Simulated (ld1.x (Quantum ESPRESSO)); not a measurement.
# At (Z = 85) TM: all-electron and pseudo phase curves

```
Element                 : At (Z = 85)
Generator               : ld1.x (Quantum ESPRESSO) 7.5
Type                    : norm-conserving Troullier–Martins (Kleinman–Bylander form)
Functional              : LDA (PZ)
Relativity              : scalar-relativistic
Frozen core             : [Xe] 4f14
Valence charge          : 17
Reference configuration : 5d10 6s2 6p4.5 (charge +0.5)
Partial waves           : 6s (bound): rc 1.50 bohr; 6p (bound): rc 2.30 bohr; 5d (bound): rc 1.30 bohr
Local potential         : the d channel
Core correction         : none
```

The phase is arctan(r·u′/u) with u = r·R(r), unwrapped; energies in Ry, scanned from -5 to 5 Ry. A pole is an energy at which the radial function vanishes at the test radius. The pseudo phase is shifted by a multiple of π to meet the all-electron one at the reference energy, and phase errors are pseudo minus all-electron; the curves can meet again beyond the range given. Levels narrower than the energy grid can be missing from the lists of poles.

| channel | radius (bohr) | reference energy (Ry) | poles, all-electron | poles, pseudo | unbroken range about the reference energy with phases within 0.05 rad | phase error 1 Ry above the reference energy (rad) |
| --- | --- | --- | --- | --- | --- | --- |
| s | 2.49 | -1.75 | -0.68 | -0.68 | below 2.4 | -0.000 |
| p | 2.49 | -0.78 | 1.30 | -2.66, 1.32 | -2.5 to 4.6 | +0.002 |
| d | 2.49 | -3.24 | -3.16, 4.33 | -3.16, 4.25 | the whole range | -0.000 |

Note: ghost states, extra bound levels that the all-electron valence spectrum of the same l lacks: s at -106.1 eV, p at -36.4 eV. A true bound ghost makes a file unfit for plane-wave use.

Phases in the d channel:

```tsv
E (Ry)	all-electron	pseudo
-5.00	1.371	1.371
-4.74	1.362	1.362
-4.48	1.351	1.351
-4.22	1.337	1.337
-3.96	1.315	1.315
-3.70	1.273	1.273
-3.44	1.091	1.091
-3.18	-1.530	-1.530
-2.92	-1.715	-1.715
-2.66	-1.761	-1.761
-2.40	-1.789	-1.789
-2.14	-1.812	-1.812
-1.88	-1.834	-1.834
-1.62	-1.857	-1.857
-1.36	-1.883	-1.883
-1.10	-1.914	-1.914
-0.84	-1.952	-1.952
-0.58	-2.000	-2.001
-0.32	-2.063	-2.065
-0.06	-2.153	-2.156
0.20	-2.284	-2.290
0.46	-2.492	-2.502
0.72	-2.823	-2.841
0.98	-3.284	-3.309
1.24	-3.734	-3.756
1.50	-4.047	-4.063
1.76	-4.242	-4.254
2.02	-4.367	-4.376
2.28	-4.453	-4.460
2.54	-4.515	-4.521
2.80	-4.562	-4.567
3.06	-4.599	-4.604
3.32	-4.629	-4.634
3.58	-4.655	-4.660
3.84	-4.677	-4.682
4.10	-4.697	-4.702
4.36	-4.715	-4.720
4.62	-4.731	-4.737
4.88	-4.747	-4.753
```

Cost: the calculation behind this needed 3.9 s of wall time on one thread (processor not recorded).
